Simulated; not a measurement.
Neutral gadolinium, configuration [Xe] 4f7 5d1 5f2 (not the ground configuration). All-electron calculation, Dirac Kohn-Sham, PBEsol, spin-unpolarised, spherical densities, point nucleus; open shells fill j = l - 1/2 first. Program: a radial shooting solver on a logarithmic mesh with Libxc functionals.

Unscreened Slater integrals over Kohn-Sham orbitals (hartree). Large and small components are both included. Empty in this configuration: 5d5/2.

| integral | value |
|---|---|
| F0(5f5/2,5f5/2) | 0.084992 |
| F2(5f5/2,5f5/2) | 0.045946 |
| F4(5f5/2,5f5/2) | 0.030299 |
| F0(5f5/2,5d3/2) | 0.10813 |
| F2(5f5/2,5d3/2) | 0.012694 |
| G1(5f5/2,5d3/2) | 0.0041470 |
| G3(5f5/2,5d3/2) | 0.0024430 |
| F0(5f5/2,4f7/2) | 0.10876 |
| F2(5f5/2,4f7/2) | 0.0024468 |
| F4(5f5/2,4f7/2) | 0.00045243 |
| G2(5f5/2,4f7/2) | 0.00037494 |
| G4(5f5/2,4f7/2) | 0.00025700 |
| G6(5f5/2,4f7/2) | 0.00018989 |
| F0(5f5/2,4f5/2) | 0.10876 |
| F2(5f5/2,4f5/2) | 0.0023879 |
| F4(5f5/2,4f5/2) | 0.00044097 |
| G0(5f5/2,4f5/2) | 0.00044108 |
| G2(5f5/2,4f5/2) | 0.00037337 |
| G4(5f5/2,4f5/2) | 0.00025542 |
| F0(5f5/2,5d5/2) | 0.10810 |
| F2(5f5/2,5d5/2) | 0.013170 |
| F4(5f5/2,5d5/2) | 0.0042265 |
| G1(5f5/2,5d5/2) | 0.0045015 |
| G3(5f5/2,5d5/2) | 0.0026458 |
| G5(5f5/2,5d5/2) | 0.0018301 |
| F0(5d3/2,5d3/2) | 0.38517 |
| F2(5d3/2,5d3/2) | 0.19829 |
| F0(5d3/2,4f7/2) | 0.49467 |
| F2(5d3/2,4f7/2) | 0.12466 |
| G3(5d3/2,4f7/2) | 0.049909 |
| G5(5d3/2,4f7/2) | 0.037470 |
| F0(5d3/2,4f5/2) | 0.49544 |
| F2(5d3/2,4f5/2) | 0.12318 |
| G1(5d3/2,4f5/2) | 0.062224 |
| G3(5d3/2,4f5/2) | 0.048574 |
| F0(5d3/2,5d5/2) | 0.38098 |
| F2(5d3/2,5d5/2) | 0.19604 |
| G2(5d3/2,5d5/2) | 0.19595 |
| G4(5d3/2,5d5/2) | 0.12840 |
| F0(4f7/2,4f7/2) | 1.0757 |
| F2(4f7/2,4f7/2) | 0.50262 |
| F4(4f7/2,4f7/2) | 0.31365 |
| F6(4f7/2,4f7/2) | 0.22517 |
| F0(4f7/2,4f5/2) | 1.0829 |
| F2(4f7/2,4f5/2) | 0.50629 |
| F4(4f7/2,4f5/2) | 0.31601 |
| G2(4f7/2,4f5/2) | 0.50519 |
| G4(4f7/2,4f5/2) | 0.31536 |
| G6(4f7/2,4f5/2) | 0.22643 |
| F0(4f7/2,5d5/2) | 0.48522 |
| F2(4f7/2,5d5/2) | 0.11968 |
| F4(4f7/2,5d5/2) | 0.058628 |
| G1(4f7/2,5d5/2) | 0.060402 |
| G3(4f7/2,5d5/2) | 0.047122 |
| G5(4f7/2,5d5/2) | 0.035446 |
| F0(4f5/2,4f5/2) | 1.0901 |
| F2(4f5/2,4f5/2) | 0.51006 |
| F4(4f5/2,4f5/2) | 0.31844 |
| F0(4f5/2,5d5/2) | 0.48595 |
| F2(4f5/2,5d5/2) | 0.11822 |
| F4(4f5/2,5d5/2) | 0.057570 |
| G1(4f5/2,5d5/2) | 0.058237 |
| G3(4f5/2,5d5/2) | 0.045790 |
| G5(4f5/2,5d5/2) | 0.034524 |
| F0(5d5/2,5d5/2) | 0.37694 |
| F2(5d5/2,5d5/2) | 0.19400 |
| F4(5d5/2,5d5/2) | 0.12709 |

The calculation behind this took 0.18 s on one thread (processor not recorded).
